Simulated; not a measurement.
Cm14+, 82 electrons, occupied as [Hg] 6p2 (not the ground configuration).

All-electron calculation, scalar-relativistic Kohn-Sham, BLYP, spin-polarised, spherical densities, finite nucleus; open shells are filled with parallel spins first (spin-orbit coupling, left out, can overturn this in heavy ions); Fermi nuclear charge, rms radius 5.8153 fm. Program: a radial shooting solver on a logarithmic mesh with Libxc functionals.

Energy parts (hartree):
total: -31147.2180
kinetic: 37284.2177
electron-nucleus: -78644.1163
Hartree: 10713.5645
exchange-correlation: -500.8839

Orbitals (lengths in bohr, moments of r in powers of bohr; r(max) is where P^2 peaks):
1s up: occ. 1; eigenvalue (hartree) -4739.619; r(max) 0.007511; <r^4> 1.557e-07
1s down: occ. 1; eigenvalue (hartree) -4739.613; r(max) 0.007511; <r^4> 1.557e-07
2s up: occ. 1; eigenvalue (hartree) -908.8903; r(max) 0.04519; <r^4> 0.00002087
2s down: occ. 1; eigenvalue (hartree) -908.8870; r(max) 0.04519; <r^4> 0.00002087
2p up: occ. 3; eigenvalue (hartree) -745.5886; r(max) 0.03909; <r^4> 0.00001985
2p down: occ. 3; eigenvalue (hartree) -745.5836; r(max) 0.03909; <r^4> 0.00001985
3s up: occ. 1; eigenvalue (hartree) -239.9164; r(max) 0.1283; <r^4> 0.0007337
3s down: occ. 1; eigenvalue (hartree) -239.9124; r(max) 0.1283; <r^4> 0.0007337
3p up: occ. 3; eigenvalue (hartree) -195.0236; r(max) 0.1321; <r^4> 0.0009038
3p down: occ. 3; eigenvalue (hartree) -195.0192; r(max) 0.1321; <r^4> 0.0009038
3d up: occ. 5; eigenvalue (hartree) -158.4852; r(max) 0.1082; <r^4> 0.0007018
3d down: occ. 5; eigenvalue (hartree) -158.4810; r(max) 0.1082; <r^4> 0.0007018
4s up: occ. 1; eigenvalue (hartree) -69.73025; r(max) 0.2848; <r^4> 0.01445
4s down: occ. 1; eigenvalue (hartree) -69.72381; r(max) 0.2848; <r^4> 0.01445
4p up: occ. 3; eigenvalue (hartree) -55.06559; r(max) 0.3063; <r^4> 0.02045
4p down: occ. 3; eigenvalue (hartree) -55.05889; r(max) 0.3063; <r^4> 0.02045
4d up: occ. 5; eigenvalue (hartree) -41.16345; r(max) 0.3088; <r^4> 0.02526
4d down: occ. 5; eigenvalue (hartree) -41.15622; r(max) 0.3088; <r^4> 0.02525
4f up: occ. 7; eigenvalue (hartree) -26.77800; r(max) 0.2656; <r^4> 0.02674
4f down: occ. 7; eigenvalue (hartree) -26.77069; r(max) 0.2656; <r^4> 0.02672
5s up: occ. 1; eigenvalue (hartree) -22.95874; r(max) 0.5825; <r^4> 0.2340
5s down: occ. 1; eigenvalue (hartree) -22.94305; r(max) 0.5826; <r^4> 0.2336
5p up: occ. 3; eigenvalue (hartree) -18.21634; r(max) 0.6466; <r^4> 0.3719
5p down: occ. 3; eigenvalue (hartree) -18.19985; r(max) 0.6468; <r^4> 0.3700
5d up: occ. 5; eigenvalue (hartree) -13.39121; r(max) 0.7169; <r^4> 0.6338
5d down: occ. 5; eigenvalue (hartree) -13.36751; r(max) 0.7166; <r^4> 0.6257
6s up: occ. 1; eigenvalue (hartree) -9.98615; r(max) 1.140; <r^4> 3.035
6s down: occ. 1; eigenvalue (hartree) -9.89522; r(max) 1.135; <r^4> 3.018
5f up: occ. 0; eigenvalue (hartree) -8.69964; r(max) 0.8297; <r^4> 1.442
5f down: occ. 0; eigenvalue (hartree) -8.65388; r(max) 0.8264; <r^4> 1.407
6p up: occ. 2; eigenvalue (hartree) -8.37974; r(max) 1.286; <r^4> 4.870
6p down: occ. 0; eigenvalue (hartree) -8.27890; r(max) 1.283; <r^4> 4.920
6d up: occ. 0; eigenvalue (hartree) -6.63524; r(max) 1.487; <r^4> 8.749
6d down: occ. 0; eigenvalue (hartree) -6.54650; r(max) 1.490; <r^4> 9.049
7s up: occ. 0; eigenvalue (hartree) -5.63261; r(max) 2.005; <r^4> 23.61
7s down: occ. 0; eigenvalue (hartree) -5.60604; r(max) 2.018; <r^4> 24.20

The highest occupied level is 6p up at -228.02 eV. The configuration is held as typed, so some empty levels lie below it. The electron density at the nucleus is 9.658e+06 e/bohr^3 (large components only). Summed over all electrons, <r^2> = 21.69 bohr^2, which gives a Langevin (diamagnetic) susceptibility term of -17.2 x 10^-6 cm^3/mol. The density falls to 0.001 e/bohr^3 at r = 2.43 bohr. The spin density at the nucleus is -46.17 e/bohr^3 (1s -8.01, 2s 2.71, 3s 2.91, 4s 1.55, 5s 1.63, 6s -46.97).

Run on one thread of a shared host, so times are rough (Intel(R) Xeon(R) Platinum 8259CL CPU @ 2.50GHz): 0.47 s of CPU time, 0.47 s wall, 15 iterations on 2189 mesh points.
